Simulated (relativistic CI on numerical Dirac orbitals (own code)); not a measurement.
Inner-shell lines of Os⁶⁴⁺

Computed by Dirac-Coulomb-Breit CI, orbitals from a KLI potential per configuration, a model potential for QED, unscaled Slater integrals (own radial code, finite nucleus).

Configurations in the expansion (outside the closed core 1s2 2s2): 2p⁶3s², 2p⁵3s²3d, 2p⁵3s²4s, 2p⁵3s²4d, 2p⁵3s3p3d, 2p⁶3s3p, 2p⁵3s3p4s. Levels of other configurations are missing.

The table holds the strongest lines. The upper levels have an inner-shell vacancy. Auger decay, open to those above the ionisation limit, is not computed, and radiative decays to configurations outside the model are missing too. Absolute energies can be off by a few tenths of a per cent, so close lines can change order. LS names give the leading component, which can be well under half, for lower levels too. Brackets number the levels in order of energy.

```tsv
E (eV)	Upper	Lower	A (s⁻¹)	gA (s⁻¹)
9572.5	2p⁵3s3p3d ¹D2 [78]	2p⁶3s3p ³P°2 [4]	2.27e+14	1.13e+15
9579.5	2p⁵3s3p3d ³D3 [81]	2p⁶3s3p ³P°2 [4]	2.99e+14	2.09e+15
9587.0	2p⁵3s3p3d ¹P1 [82]	2p⁶3s3p ³P°2 [4]	3.52e+14	1.06e+15
9590.8	2p⁵3s3p3d ³D3 [83]	2p⁶3s3p ³P°2 [4]	2.08e+15	1.46e+16
9591.9	2p⁵3s3p3d ³D2 [41]	2p⁶3s3p ³P°1 [3]	3.03e+15	1.52e+16
9592.5	2p⁵3s3p3d ³D1 [40]	2p⁶3s3p ³P°0 [2]	2.92e+15	8.76e+15
9593.5	2p⁵3s3p3d ³P0 [42]	2p⁶3s3p ³P°1 [3]	3.00e+15	3.00e+15
9594.6	2p⁵3s3p3d ³D1 [43]	2p⁶3s3p ³P°1 [3]	2.92e+15	8.77e+15
9594.7	2p⁵3s3p3d ¹D2 [93]	2p⁶3s3p ¹P°1 [5]	2.14e+15	1.07e+16
9600.2	2p⁵3s²3d ¹P°1 [21]	2p⁶3s² ¹S0 [1]	3.04e+15	9.13e+15
9601.3	2p⁵3s3p3d ¹P1 [95]	2p⁶3s3p ¹P°1 [5]	3.02e+15	9.05e+15
9602.5	2p⁵3s3p3d ³D3 [86]	2p⁶3s3p ³P°2 [4]	2.36e+14	1.65e+15
9603.6	2p⁵3s3p3d ³P2 [87]	2p⁶3s3p ³P°2 [4]	2.48e+15	1.24e+16
9604.3	2p⁵3s3p3d ¹S0 [96]	2p⁶3s3p ¹P°1 [5]	3.13e+15	3.13e+15
9605.0	2p⁵3s3p3d ³P1 [89]	2p⁶3s3p ³P°2 [4]	1.65e+15	4.96e+15
9612.8	2p⁵3s3p3d ¹D2 [97]	2p⁶3s3p ¹P°1 [5]	6.42e+14	3.21e+15
9613.0	2p⁵3s3p3d ³D3 [90]	2p⁶3s3p ³P°2 [4]	3.01e+14	2.11e+15
9615.5	2p⁵3s3p3d ¹P1 [91]	2p⁶3s3p ³P°2 [4]	9.40e+14	2.82e+15
11010.2	2p⁵3s3p3d ³D1 [104]	2p⁶3s3p ³P°1 [3]	2.84e+14	8.53e+14
11024.6	2p⁵3s3p3d ³D2 [105]	2p⁶3s3p ³P°1 [3]	1.33e+15	6.64e+15
11027.5	2p⁵3s3p3d ³D1 [104]	2p⁶3s3p ³P°0 [2]	1.34e+15	4.03e+15
11037.2	2p⁵3s3p3d ³P2 [123]	2p⁶3s3p ³P°2 [4]	1.82e+15	9.12e+15
11039.4	2p⁵3s3p3d ³D1 [129]	2p⁶3s3p ¹P°1 [5]	1.64e+15	4.91e+15
11041.1	2p⁵3s3p3d ⁵P1 [124]	2p⁶3s3p ³P°2 [4]	1.89e+15	5.66e+15
11042.6	2p⁵3s3p3d ³P1 [106]	2p⁶3s3p ³P°1 [3]	1.27e+15	3.80e+15
11042.9	2p⁵3s3p3d ³P0 [107]	2p⁶3s3p ³P°1 [3]	1.96e+15	1.96e+15
11044.2	2p⁵3s3p3d ³F2 [130]	2p⁶3s3p ¹P°1 [5]	1.84e+15	9.22e+15
11044.7	2p⁵3s3p3d ³D3 [125]	2p⁶3s3p ³P°2 [4]	1.80e+15	1.26e+16
11046.4	2p⁵3s²3d ³D°1 [99]	2p⁶3s² ¹S0 [1]	1.90e+15	5.71e+15
11049.8	2p⁵3s3p3d ³P0 [131]	2p⁶3s3p ¹P°1 [5]	1.97e+15	1.97e+15
11055.0	2p⁵3s3p3d ³D1 [108]	2p⁶3s3p ³P°1 [3]	3.72e+14	1.12e+15
11059.9	2p⁵3s3p3d ³P1 [106]	2p⁶3s3p ³P°0 [2]	4.81e+14	1.44e+15
11060.1	2p⁵3s3p3d ³D2 [109]	2p⁶3s3p ³P°1 [3]	5.59e+14	2.80e+15
12513.6	2p⁵3s²4d ¹P°1 [165]	2p⁶3s² ¹S0 [1]	1.11e+15	3.32e+15
14030.1	2p⁵3s²4d ³D°1 [189]	2p⁶3s² ¹S0 [1]	6.95e+14	2.08e+15
```

Cost: the calculation behind this took 0.76 s (wall time) on one thread (processor not recorded).
